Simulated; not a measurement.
Values are calculated unless marked as measured or tabulated.
No LXXVIII, 25 electrons, occupied as [Ar] 3d7 (the NIST ground configuration).

Level of theory: Dirac Kohn-Sham, exchange-only PBE, spin-unpolarised, spherical densities, finite nucleus; open shells fill j = l - 1/2 first; Fermi nuclear charge, rms radius 5.9 fm (estimated from 0.836 A^(1/3) + 0.57 fm) (a radial shooting solver on a logarithmic mesh with Libxc functionals).

Energy parts (hartree):
| part | energy |
|---|---|
| total | -30261.5945 |
| kinetic | 41110.1908 |
| electron-nucleus | -74635.7700 |
| Hartree | 3611.2468 |
| exchange | -347.2620 |

Orbitals (lengths in bohr, moments of r in powers of bohr):
orbital,occ.,eigenvalue (hartree),<r>,small-component weight
1s1/2,2,-5716.663,0.01162,1.63e-01
2s1/2,2,-1286.620,0.04767,3.95e-02
2p1/2,2,-1255.704,0.03789,3.98e-02
2p3/2,4,-1015.324,0.04945,3.21e-02
3s1/2,2,-479.4198,0.1217,1.46e-02
3p1/2,2,-466.0638,0.1131,1.45e-02
3p3/2,4,-404.9465,0.1318,1.24e-02
3d3/2,4,-385.7306,0.1123,1.22e-02
3d5/2,3,-373.7483,0.1176,1.17e-02

The highest occupied level is 3d5/2 at -10170.2 eV. For comparison, the ionisation energy in NIST's Atomic Spectra Database is 10270 eV (theoretical). In exact Kohn-Sham theory the highest level is minus the ionisation energy, but local and semilocal functionals leave it too shallow, through self-interaction and a potential that decays too fast; potentials with the right tail come closer.

Beside tabulated values, note that spin-unpolarised runs miss the spin-polarisation part of the exchange energy of open shells.

Cost: the run behind this took 0.07 s of wall time on one thread (processor not recorded).
